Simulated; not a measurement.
Values are calculated unless marked as measured or tabulated.
All-electron atom: the thorium ion Th2+ in [Rn] 5f1 6d1. Level of theory: scalar-relativistic Kohn-Sham, PBE, spin-polarised, spherical densities, finite nucleus; open shells are filled with parallel spins first (spin-orbit coupling, left out, can overturn this in heavy ions); Fermi nuclear charge, rms radius 5.7848 fm (a radial shooting solver on a logarithmic mesh with Libxc functionals).

Unscreened Slater integrals over Kohn-Sham orbitals (cm^-1). They are taken over the spin-up orbitals. Empty in this configuration: 7s.

F0(5f,5f): 121620
F2(5f,5f): 58688
F4(5f,5f): 37557
F6(5f,5f): 27283
F0(5f,6d): 82578
F2(5f,6d): 31545
F4(5f,6d): 18067
G1(5f,6d): 23979
G3(5f,6d): 16894
G5(5f,6d): 12441
F0(5f,6p): 110030
F2(5f,6p): 52461
G2(5f,6p): 40626
G4(5f,6p): 28961
F0(5f,6s): 123650
G3(5f,6s): 42691
F0(5f,7s): 66372
G3(5f,7s): 6758.6
F0(6d,6d): 69489
F2(6d,6d): 37222
F4(6d,6d): 24910
F0(6d,6p): 80836
F2(6d,6p): 38231
G1(6d,6p): 40743
G3(6d,6p): 25690
F0(6d,6s): 84207
G2(6d,6s): 19700
F0(6d,7s): 59563
G2(6d,7s): 22358
F0(6p,6p): 103990
F2(6p,6p): 57014
F0(6p,6s): 113300
G1(6p,6s): 71036
F0(6p,7s): 65189
G1(6p,7s): 7230.2
F0(6s,6s): 127040
F0(6s,7s): 66976
G0(6s,7s): 3237.1
F0(7s,7s): 54098

Derived for the open shells (J is the average intra-shell exchange parameter used in DFT+U). 5f: F4/F2 = 0.640, F6/F2 = 0.465, J = (286 F2 + 195 F4 + 250 F6)/6435 = 4806 cm^-1. 6d: Racah B = F2/49 - 5 F4/441 = 477.2 cm^-1, C = 35 F4/441 = 1977 cm^-1, C/B = 4.14, F4/F2 = 0.669, J = (F2 + F4)/14 = 4438 cm^-1.

The run behind this needed 0.24 s of wall time on one thread (processor not recorded).
